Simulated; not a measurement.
C3H6BFSi can be A, `C#C[SiH2]B(C)F`, or B, `C=C1[SiH2]CB1F`.

Gas-phase electronic energies from the program, PBE0-D4/def2-TZVP geometries. CCSD(T)/CBS is the MP2 limit (def2-TZVPP, def2-QZVPP) plus CCSD(T) − MP2 in def2-TZVPP, frozen cores. Functionals use def2-TZVPP. B3LYP here is the variant with VWN-RPA as its local correlation; programs differ in this. One conformer a species, not always the lowest.

(1) Which is lower in electronic energy at CCSD(T)/CBS, and by how much? (Estimate.)

(2) Give E(B) − E(A) in kJ/mol with MP2/def2-TZVPP, CCSD(T)/def2-TZVPP, HF/def2-TZVPP, CCSD/def2-TZVPP, r2SCAN-D4, B3LYP-D4, PBE-D4. (Best estimate.)

Largest T1 diagnostic: 0.013.

Answers

(1) The program gave: B, by 80.1 kJ/mol.

(2) Computed: MP2/def2-TZVPP -81.8, CCSD(T)/def2-TZVPP -79.7, HF/def2-TZVPP -65.3, CCSD/def2-TZVPP -77.7, r2SCAN-D4 -95.5, B3LYP-D4 -82.3, PBE-D4 -99.1. None reverses the order clearly.

From PBE to PBE0 (25 % exact exchange), in def2-TZVPP and without D4, E(B) − E(A) moves by −7.1 kJ/mol. The D4 term adds −5.2 kJ/mol with B3LYP and −2.4 kJ/mol with PBE0; it sums over pairs of atoms, weighted by their polarisabilities, and B3LYP, whose exchange is more repulsive, gets the larger term.

Wall times of runs on species here (12 atoms): PBE-D4/def2-TZVPP single point (2 runs), 2.5 to 3.2 s each; CCSD(T)/def2-TZVPP single point (2 runs), 3.6 to 4.5 min each. They ran on 4 threads of Arm Neoverse V1 or Arm Neoverse V2. The hosts were shared, and the program was a development build.
